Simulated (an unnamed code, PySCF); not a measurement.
This PySCF input computes a CAM-B3LYP/def2-TZVPD energy:

```python
from pyscf import gto, scf, dft

mol = gto.M(
    atom='''
    O    -1.25481271    0.72747206   -0.00013333
    Se    0.02740695   -0.38266873   -0.00018516
    O     1.13833316    0.89887003    0.00092026
    ''',
    basis='def2-tzvpd',
    charge=0,
    spin=2,
    verbose=4,
)

mf = dft.UKS(mol, xc='camb3lyp').density_fit(auxbasis='def2-universal-jkfit')
mf.grids.level = 3
mf.conv_tol = 1e-9
mf.max_cycle = 100
mf.max_memory = 1500
mf.kernel()
if not mf.converged:
    mf = mf.newton()
    mf.kernel(mf.make_rdm1())
for _ in range(2):
    mo, _, stable, _ = mf.stability(return_status=True)
    if stable:
        break
    mf.kernel(mf.make_rdm1(mo, mf.mo_occ))
mf.analyze()
```

Write the same calculation for the unnamed code and say what it gives.


Unnamed-code input:
```yaml
crystal:
  periodic: [false, false, false]
  atoms:
    - {symbol: O, position_ang: [-1.25481271, 0.72747206, -0.00013333]}
    - {symbol: Se, position_ang: [0.02740695, -0.38266873, -0.00018516]}
    - {symbol: O, position_ang: [1.13833316, 0.89887003, 0.00092026]}
basis:
  gaussian:
    orbitals: def2-TZVPD
hamiltonian:
  xc: {name: CAM-B3LYP}
magnetization: {spin_polarized: true, initial_magnetization: 2}
output: {forces: true}
```
It gives -2552.00575 Eh, and PySCF -2552.00579 Eh, a difference of 0.03 mEh, from the treatment of integrals and grids. Both energies are for triplet SeO2, an excited state (the ground state is a singlet). In both codes the stable unrestricted solution breaks the mirror symmetry of the molecular plane, with a dipole component of 0.21 D out of that plane.
